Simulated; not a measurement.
Species: At LXVIII. Configuration: [Ar] (the NIST ground configuration).

All-electron calculation, scalar-relativistic Kohn-Sham, BLYP, spin-polarised, spherical densities, finite nucleus; Fermi nuclear charge, rms radius 5.5391 fm. Program: a radial shooting solver on a logarithmic mesh with Libxc functionals.

Energy parts (hartree):
| part | energy |
|---|---|
| total | -17714.9343 |
| kinetic | 20858.2623 |
| electron-nucleus | -40121.2790 |
| Hartree | 1760.9339 |
| exchange-correlation | -212.8514 |

Orbitals (lengths in bohr, moments of r in powers of bohr; r(90%) holds 90 % of the orbital's charge):
orbital  occ.  eigenvalue (hartree)  r(90%)      <r>      <r^2>
1s          2             -3724.344  0.0281  0.01529  0.0003252
2s          2             -834.9396  0.0992  0.06381   0.004827
2p          6             -740.5451  0.0949  0.05823   0.004140
3s          2             -327.3615   0.228   0.1562    0.02784
3p          6             -299.9905   0.231   0.1559    0.02813

The highest occupied level is 3p at -8163.2 eV. The density falls to 0.001 e/bohr^3 at r = 0.50 bohr. Summed over all electrons, <r^2> = 0.2596 bohr^2, which gives a Langevin (diamagnetic) susceptibility term of -0.206 x 10^-6 cm^3/mol. The electron density at the nucleus is 3.797e+06 e/bohr^3 (large components only).

Timing: the run behind this took 0.11 s (wall time) on one thread (processor not recorded).
